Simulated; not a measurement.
Input (revPBE/def2-TZVPD):

Input:
```yaml
crystal:
  periodic: [false, false, false]
  atoms:
    - {symbol: Zn, position_ang: [-0.00000000, -0.00000000, -0.04961585]}
    - {symbol: H, position_ang: [0.00000000, 0.00000000, 1.48847542]}
basis:
  gaussian:
    orbitals: def2-TZVPD
hamiltonian:
  xc: {name: revPBE}
total_charge: 1
output: {forces: true}
```

End of the output:

```
integrals: 0.01 GiB planned
515 factors; their error is unknown
mean field: 0.12 GiB planned
mean field evaluation 1: about -48420.4596 eV, gradient 3.6e1 eV
mean field evaluation 2: about -48411.7693 eV, gradient 7.5e1 eV
mean field evaluation 4: about -48423.4020 eV, gradient 6.6e0 eV
mean field evaluation 8: about -48423.5324 eV, gradient 4.9e-2 eV
mean field -48423.53240724 eV, -1779.5319933168 hartree, gradient 7.7e-5 eV, S^2 0.000000; 0 other end points of the search recorded, 0 dependent functions left out
the calculation of the forces begins
reference -48423.53245680 eV, -1779.5319951382 hartree; 15, 15 occupied and 45, 45 virtual orbitals, 515 factors
Total energy: -48423.53245680 eV, -1779.5319951382 hartree
Atom 0 at    -0.000000    -0.000000    -0.049616 Å, force     0.000000    -0.000000    -0.061527 eV/Å
Atom 1 at     0.000000     0.000000     1.488475 Å, force    -0.000000     0.000000     0.061527 eV/Å
Dipole moment:     0.000000     0.000000    -0.280117 e Å
```
